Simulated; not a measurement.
Program: an electronic-structure code.

The input (input.yaml):

```yaml
crystal:
  periodic: [false, false, false]
  atoms:
    - { symbol: O, position_ang: [-0.604, 1.1604, -0.9311] }
    - { symbol: Ge, position_ang: [0.1292, 0.3347, 0.4091] }
    - { symbol: O, position_ang: [1.7986, -0.0232, -0.0332] }
    - { symbol: S, position_ang: [-0.8789, -1.5489, 0.7997] }
    - { symbol: H, position_ang: [-1.5716, 1.373, -0.6421] }
    - { symbol: H, position_ang: [0.1, 1.2399, 1.6797] }
    - { symbol: H, position_ang: [1.7949, -0.5847, -0.8282] }
    - { symbol: H, position_ang: [-0.6761, -2.0083, -0.5097] }
basis:
  gaussian: { orbitals: def2-SVP }
hamiltonian:
  xc: pbe
  dispersion: d4
neb:
  order_check: false
  images: 7
  f_tol: 0.05
  max_iterations: 8
  final_atoms:
    - { symbol: O, position: [-0.604, 1.1604, -0.9311] }
    - { symbol: Ge, position: [0.1292, 0.3347, 0.4091] }
    - { symbol: O, position: [1.7986, -0.0232, -0.0332] }
    - { symbol: S, position: [-0.8789, -1.5489, 0.7997] }
    - { symbol: H, position: [-1.5716, 1.373, -0.6421] }
    - { symbol: H, position: [-1.27175, -1.4644, 2.1199] }
    - { symbol: H, position: [1.7949, -0.5847, -0.8282] }
    - { symbol: H, position: [-0.6761, -2.0083, -0.5097] }
  initial_path: idpp
```

Run as:

```bash
$ dft run input.yaml --threads 2 --pin off --max-ram 3072MiB --backend cpu --events-out ev --progress --plain --runs-dir out
```

Task: What does the program answer?

Result: The program refused the input.

```
Error: 8 input errors — fix all and re-run
  1. invalid value for `neb.final_atoms`: atom 0 takes position alone, and under basis.gaussian position_ang alone
  2. invalid value for `neb.final_atoms`: atom 1 takes position alone, and under basis.gaussian position_ang alone
  3. invalid value for `neb.final_atoms`: atom 2 takes position alone, and under basis.gaussian position_ang alone
  4. invalid value for `neb.final_atoms`: atom 3 takes position alone, and under basis.gaussian position_ang alone
  5. invalid value for `neb.final_atoms`: atom 4 takes position alone, and under basis.gaussian position_ang alone
  6. invalid value for `neb.final_atoms`: atom 5 takes position alone, and under basis.gaussian position_ang alone
  7. invalid value for `neb.final_atoms`: atom 6 takes position alone, and under basis.gaussian position_ang alone
  8. invalid value for `neb.final_atoms`: atom 7 takes position alone, and under basis.gaussian position_ang alone
```

The PBE-D4/def2-SVP path search behind this (8 atoms in its input) lasted 0.01 s of wall time on 2 threads of Arm Neoverse V1. The host was shared with other jobs. The program was a development build.
